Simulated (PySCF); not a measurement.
Al(Cl)3(NH3) (AlCl3H3N), SMILES N.[Cl][Al]([Cl])[Cl] (of its parts, which are bonded in the computed structure), neutral, multiplicity 1.

The structure is a stationary point at B3LYP-D3(BJ)/def2-SVP. The isomer is the one that the SMILES or the coordinates give; other isomers of the formula were not compared.

All values below come from TDDFT-LC-ωPBE/def2-SVPD run with PySCF.

Vertical excitations. Gas-phase values at a fixed geometry.

```
state  energy (eV)  λ (nm)      f                                                main pairs
-----  -----------  ------  -----  --------------------------------------------------------
S1            8.02     155  0.000                          HOMO→LUMO 65 %, HOMO→LUMO+1 13 %
S2            8.38     148  0.058                       HOMO−1→LUMO 63 %, HOMO−1→LUMO+1 9 %
S3            8.38     148  0.058                       HOMO−2→LUMO 63 %, HOMO−2→LUMO+1 9 %
S4            8.67     143  0.132                      HOMO−3→LUMO 55 %, HOMO−3→LUMO+1 12 %
S5            8.67     143  0.132                      HOMO−4→LUMO 55 %, HOMO−4→LUMO+1 12 %
S6            8.71     142  0.316                                          HOMO−5→LUMO 70 %
S7            8.86     140  0.000        HOMO→LUMO+1 41 %, HOMO→LUMO+6 29 %, HOMO→LUMO 20 %
S8            9.32     133  0.011  HOMO−2→LUMO+1 37 %, HOMO−2→LUMO+6 26 %, HOMO−2→LUMO 14 %
S9            9.32     133  0.011  HOMO−1→LUMO+1 37 %, HOMO−1→LUMO+6 26 %, HOMO−1→LUMO 14 %
S10           9.46     131  0.000  HOMO−4→LUMO+1 38 %, HOMO−4→LUMO+6 27 %, HOMO−4→LUMO 17 %
T1            7.76     160      0        HOMO→LUMO 52 %, HOMO→LUMO+1 17 %, HOMO→LUMO+6 13 %
T2            8.04     154      0  HOMO−1→LUMO 46 %, HOMO−1→LUMO+1 18 %, HOMO−1→LUMO+6 16 %
T3            8.04     154      0  HOMO−2→LUMO 46 %, HOMO−2→LUMO+1 18 %, HOMO−2→LUMO+6 16 %
T4            8.24     150      0                      HOMO−5→LUMO 57 %, HOMO−5→LUMO+6 10 %
```
Triplets are in the Tamm–Dancoff approximation, which puts them higher than full response would, so one can lie above its singlet here.
